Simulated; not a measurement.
Basis-set extrapolation for `O[SiH2]C[SiH](O)F` (PBE0-D4/def2-TZVP geometry, frozen core). Multiplicity 1, RHF reference.

|  | def2-TZVPP | def2-QZVPP |
| --- | --- | --- |
| HF | -869.329568 | -869.362318 |
| MP2 correlation | -1.149987 | -1.244629 |
| CCSD(T) correlation | -1.230127 | not run |

Energies in hartree. Use E(X) = E(∞) + A·exp(−7.88·√X) for Hartree–Fock and E(X) = E(∞) + B·X^(−2.97) for correlation, with X = 3 and 4, and add CCSD(T) minus MP2 of the smaller set to the MP2 limit.

Question: What is the CCSD(T) energy at the basis-set limit?

Answer: HF limit: -869.362318 + (-0.032750) × 0.13774 = -869.36683. MP2 limit: -1.244629 + (-0.094642) × 0.74074 = -1.31473. Higher-order term: -1.230127 − (-1.149987) = -0.08014. Total: -870.76170 hartree, 530.4 kJ/mol below CCSD(T)/def2-TZVPP.

Wall times of runs on this molecule (13 atoms): PBE0-D4/def2-TZVPP single point, 4.8 s; PBE0-D4/def2-TZVP relaxation, 35 s. They ran on one NVIDIA H100 GPU, with 2 threads of AMD EPYC 7R13. The hosts and some GPUs were shared with other jobs. The program was a development build.
